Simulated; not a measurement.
Reactions of CH$_{5}$BClIn (`C[B](Cl)[InH2]`).

Calculated with an electronic-structure code (gas phase, PBE0-D4/def2-TZVP geometries, no zero-point term in ΔE). CBS: MP2 limit from def2 TZ/QZ plus the TZ coupled-cluster correction, frozen cores. This one scheme is used for every species. DFT in def2-TZVPP. Elements past krypton have def2 core potentials. For Br, In outer-core shells are correlated without core-valence functions, which leaves a few kJ/mol of doubt a bond. Scalar relativity is left out up to krypton. One conformer a species, not always the lowest.

```
                                                   reaction  B2PLYP (eV)  PBE0-D4 (eV)  RPA@PBE/def2-TZVPP (eV)  CCSD(T)/CBS(def2) (eV)
      `C[B](Cl)[InH2]` + `N=C=O` → `CB(Cl)N=C=O` + `[InH3]`        -1.29         -1.24                    -1.17                   -1.17
`C[B](Cl)[InH2]` + `C[SiH3]` → `[SiH3][CH2][InH2]` + `CBCl`        -0.04          0.01                    -0.05                   -0.06
          `C[B](Cl)[InH2]` + `CBr` → `CB(Cl)CBr` + `[InH3]`        -0.21         -0.23                    -0.22                   -0.20
        `C[B](Cl)[InH2]` + ethanol → `CC[O][InH2]` + `CBCl`        -0.55         -0.40                    -0.50                   -0.53
```

Largest T1 diagnostic: 0.018, for `N=C=O`.

Wall times of runs on species here: PBE0-D4/def2-TZVP vibrational analysis (11 runs), 16 s to 5.3 min each. They ran on 2 to 4 threads of various AMD EPYC and Arm Neoverse processors (where recorded), plus one NVIDIA H100 GPU for one of the runs. Some shared hosts and GPUs; development build.
